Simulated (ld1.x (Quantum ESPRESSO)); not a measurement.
## Building the PAW potential for vanadium (LDA (PZ), non-relativistic).

```
Element                 : vanadium
Generator               : ld1.x (Quantum ESPRESSO) 7.5
Type                    : PAW
Functional              : LDA (PZ)
Relativity              : non-relativistic
Frozen core             : [Ar]
Valence charge          : 5
Reference configuration : 3d3 4s1 4p0 (charge +1)
Partial waves           : 4s (bound): rcut 1.40, rcutus 1.85 bohr; 4s channel at -0.05 Ry: rcut 1.40, rcutus 1.85 bohr; 4p (bound, empty): rcut 1.85, rcutus 2.30 bohr; 4p channel at 4.2 Ry: rcut 1.85, rcutus 2.30 bohr; 3d (bound): rcut 1.90, rcutus 2.10 bohr; 3d channel at -0.45 Ry: rcut 1.90, rcutus 2.10 bohr
Local potential         : all-electron potential smoothed inside 2.25 bohr (lloc = -1)
Core correction         : a·sin(br)/r model core, default radius (ld1.x builds one for every PAW set, though the input has nlcc=.false.)
Augmentation charge     : PSQ, inside the norm-conserving radii
```

All-electron outer shells of the reference configuration (LDA (PZ), non-relativistic, ld1.x):

| shell | level (eV) | outermost node (bohr) | outermost maximum (bohr) |
| --- | --- | --- | --- |
| 3p | -51.47 | 0.35 | 0.85 |
| 3d | -13.08 | – | 0.88 |
| 4s | -11.06 | 1.18 | 2.62 |
| 4p | -7.01 | 1.29 | 3.16 |

Q: Does the generator finish with these settings?

A: No. ld1.x (Quantum ESPRESSO) 7.5 stopped with "new_paw_hamiltonian: negative rho": the spherical valence density built from the smooth waves and the augmentation charge turned negative at some radius.

Timing: the run behind this lasted 0.14 s of wall time on one thread (processor not recorded).
